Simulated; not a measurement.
Reactions of CH7FOSi2 (`CO[SiH](F)[SiH3]`).

Isolated molecules relaxed with PBE0-D4/def2-TZVP; ΔE leaves out vibrations. CCSD(T)/CBS is the MP2 limit (def2-TZVPP, def2-QZVPP) plus CCSD(T) − MP2 in def2-TZVPP, frozen cores. This one scheme is used for every species. DFT in def2-TZVPP. B3LYP here is the variant with VWN-RPA as its local correlation; programs differ in this. def2 core potentials past Kr. For Ga, Ge, Sn outer-core shells are correlated without core-valence functions, which leaves a few kJ/mol of doubt a bond. Scalar relativity is left out up to krypton. Each species was taken in one conformer, which may not be the lowest.

```tsv
reaction	B3LYP-D4 (kcal/mol)	ωB97X-V (kcal/mol)	CCSD/CBS(def2) (kcal/mol)
`CO[SiH](F)[SiH3]` + `C#C[SiH](F)F` → `F[SiH](F)[SiH3]` + `C#C[SiH](F)OC`	-0.4	-0.5	-0.2
`CO[SiH](F)[SiH3]` + H₂ → `F[SiH2][SiH3]` + CH₃OH	22.8	21.9	21.6
`CO[SiH](F)[SiH3]` + CH₃NH₂ → `CN[SiH](F)OC` + SiH₄	-20.5	-20.3	-21.2
`CO[SiH](F)[SiH3]` + `C=C[CH2][GaH][Cl]` → `C=C[SiH](F)OC` + `[SiH3][CH2][GaH][Cl]`	-12.4	-13.2	-14.6
`CO[SiH](F)[SiH3]` + `CCN` → `CCN[SiH3]` + `CO[SiH2]F`	-12.5	-12.2	-13.6
`CO[SiH](F)[SiH3]` + `FCN[SiH3]` → `CN([SiH3])CF` + `O[SiH](F)[SiH3]`	-4.7	-5.1	-5.7
`CO[SiH](F)[SiH3]` + `CC` → `CC[SiH](F)[SiH3]` + CH₃OH	28.0	27.3	27.6
`CO[SiH](F)[SiH3]` + `C#C[SiH](F)OC` → `CO[Si@H](F)C#C[Si@@H](F)OC` + SiH₄	-13.2	-12.4	-13.3
`CO[SiH](F)[SiH3]` + `[OH][Sn][OH]` → `[OH][Sn][O][SiH3]` + `CO[SiH2]F`	-27.2	-26.5	-28.4
`CO[SiH](F)[SiH3]` + `[OH][Ge][Cl]` → `[SiH3][O][Ge][Cl]` + `CO[SiH2]F`	-24.7	-23.8	-26.0
```

(1) Give the CCSD(T)/CBS values in the same order. (An estimate is asked.)

Largest T1 diagnostic: 0.018, for `[OH][Sn][OH]`.

Results:

(1) The program gave: -0.2, 22.5, -20.8, -14.3, -13.1, -6.1, 27.1, -13.4, -27.7, -25.4 kcal/mol.

Wall-clock times of runs on species here (2 to 18 atoms): PBE0-D4/def2-TZVPP single point (26 runs), 0.05 to 23 s each on 2 to 4 threads, plus one NVIDIA H100 GPU for 3 of the runs; PBE0-D4/def2-TZVP vibrational analysis (23 runs), 0.15 s to 5 min each on 2 to 4 threads, plus one NVIDIA H100 GPU for one of the runs. They ran on various AMD EPYC, Arm Neoverse and Intel Xeon processors (where recorded). Some hosts and some GPUs were shared with other jobs. The program was a development build.
